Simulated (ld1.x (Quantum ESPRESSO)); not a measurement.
## Am (Z = 95) TM: all-electron and pseudo phase curves

ld1.x (Quantum ESPRESSO) 7.5 input, shortened:

```
&input
   title='Am', zed=95., rel=1, dft='PBE', iswitch=3,
   config='[Rn] 5f7 6d0 7s1.5 7p0.5'
 /
 &inputp
   pseudotype=2, tm=.true., lloc=-1, rcloc=2.30,
   nlcc=.false.
 /
4
7S  1  0   1.50   0.00  2.80  2.80  0.0
7P  2  1   0.50   0.00  3.65  3.65  0.0
6D  3  2   0.00   0.00  0.95  0.95  0.0
5F  4  3   7.00   0.00  1.55  1.55  0.0
 &test
   configts(1)='5f7 6d0 7s1.5 7p0.5'
 /
```

The phase is arctan(r·u′/u) with u = r·R(r), unwrapped; energies in Ry, scanned from -2 to 5 Ry. A pole is an energy at which the radial function vanishes at the test radius. The pseudo phase is shifted by a multiple of π to meet the all-electron one at the reference energy, and phase errors are pseudo minus all-electron; the curves can meet again beyond the range given. Levels narrower than the energy grid can be missing from the lists of poles. Where the grid stepped over a known ghost or core level, its pole and its step of π were put in at the level’s energy.

```
channel  radius (bohr)  reference energy (Ry)  poles, all-electron      poles, pseudo  unbroken range about the reference energy with phases within 0.05 rad  phase error 1 Ry above the reference energy (rad)
      s           3.96                  -0.32           0.48, 4.49         0.44, 2.41                                                              below 1.0                                             -0.020
      p           3.96                  -0.10          -1.72, 1.49  -1.32, 1.19, 3.89                                                            -1.3 to 1.0                                             -0.045
      d           3.96                  -0.13           0.21, 3.15  -0.49, 0.21, 3.18                                                             above -0.5                                             +0.002
      f           3.96                  -0.25          -0.23, 2.10        -0.23, 2.16                                                              below 0.9                                             +0.028
```

Note: ghost states, extra bound levels that the all-electron valence spectrum of the same l lacks: s at -51.0 eV, p at -18.2 eV, d at -6.7 eV. A true bound ghost makes a file unfit for plane-wave use. The 6d radius (0.95 bohr) lies inside the outermost node of the all-electron wave (1.01 bohr), which a nodeless pseudo-wave cannot match soundly.

Phases in the d channel:

| E (Ry) | all-electron | pseudo |
| --- | --- | --- |
| -2.00 | 1.386 | 4.528 |
| -1.52 | 1.355 | 4.497 |
| -1.04 | 1.298 | 4.440 |
| -0.56 | 1.132 | 4.274 |
| -0.08 | -1.053 | -1.053 |
| 0.40 | -1.678 | -1.678 |
| 0.88 | -1.904 | -1.901 |
| 1.36 | -2.777 | -2.753 |
| 1.84 | -4.324 | -4.315 |
| 2.32 | -4.576 | -4.572 |
| 2.80 | -4.668 | -4.666 |
| 3.28 | -4.726 | -4.724 |
| 3.76 | -4.777 | -4.774 |
| 4.24 | -4.841 | -4.835 |
| 4.72 | -4.967 | -4.951 |

The phases are scanned on a grid, which can step over a narrow ghost, so a range of agreement may be shorter than given.

Cost: the calculation behind this took 5.5 s of wall time on one thread (processor not recorded).
